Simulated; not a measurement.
Basis-set series for C$_{6}$H$_{5}$NO$_{3}$ (`O=[N+]([O-])c1ccccc1O`). The species carries charge 0 and has multiplicity 1. All single points use the PBE0-D4/def2-TZVP geometry. It is one conformer, not always the lowest.

| functional | basis | functions | energy (Eh) | HOMO (eV) | LUMO (eV) |
| --- | --- | --- | --- | --- | --- |
| PBE0-D4 | def2-SVP | 165 | -511.04354 | -7.27 | -2.01 |
| PBE0-D4 | def2-TZVPP | 380 | -511.62086 | -7.33 | -2.17 |
| ωB97M-V | def2-SVP | 165 | -511.42044 | -9.31 | 0.18 |
| ωB97M-V | def2-TZVPP | 380 | -512.01535 | -9.39 | -0.03 |

Give the rows for def2-QZVPP. (An estimate is asked.)

The program gave:
| functional | basis | functions | energy (Eh) | HOMO (eV) | LUMO (eV) |
| --- | --- | --- | --- | --- | --- |
| PBE0-D4 | def2-QZVPP | 720 | -511.64726 | -7.36 | -2.22 |
| ωB97M-V | def2-QZVPP | 720 | -512.04015 | -9.41 | -0.09 |

Wall-clock time of a run on this molecule: PBE0-D4/def2-TZVP vibrational analysis, 8 min. It ran on one NVIDIA H100 GPU, with 2 threads of AMD EPYC 7R13. Shared host and GPU; development build.
